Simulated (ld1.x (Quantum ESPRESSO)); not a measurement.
Pseudopotential generation for Ge: TM semilocal, PBE, scalar-relativistic.

Ge (Z = 32), norm-conserving Troullier–Martins (semilocal form), made with ld1.x (Quantum ESPRESSO) 7.5 (PBE, scalar-relativistic). Core [Ar], reference 3d10 4s2 4p1 (charge +1). Waves: 4p (bound): rc 2.05 bohr; 3d (bound): rc 0.95 bohr; 4s (bound): rc 1.65 bohr. Local part: the s channel. Core correction: none.

**Question.** Does the generator finish with these settings?

**Answer.** Yes, a potential is produced and its reference levels are reproduced.

**Question.** Estimate the cutoffs (Ry, on a coarse ladder) from which the occupation-weighted sum of valence levels, in a spherical-Bessel basis at the reference potential, stays within 10 and 1 mRy of its value at 400 Ry.

**Answer.** 260 Ry and over 300 Ry.

**Question.** Which valence shell sets the plane-wave cutoff?

**Answer.** 3d: its level needs 260 Ry to come within 1 mRy, against 40 Ry for 4s.

**Question.** Tests: 3d10 4s2 4p2; 3d10 4s2 4p0; 3d10 4s1 4p0; 3d10 4s1 4p2; 3d10 4s2 4p2.3; 3d9 4s2 4p3; 3d10 4s0 4p4. Which has the largest error in its energy relative to the reference configuration, and how large is it?

**Answer.** 3d9 4s2 4p3, with -503 meV (all-electron minus pseudo) on +22.18 eV.

The run behind this took 2.3 s of wall time on one thread (processor not recorded).
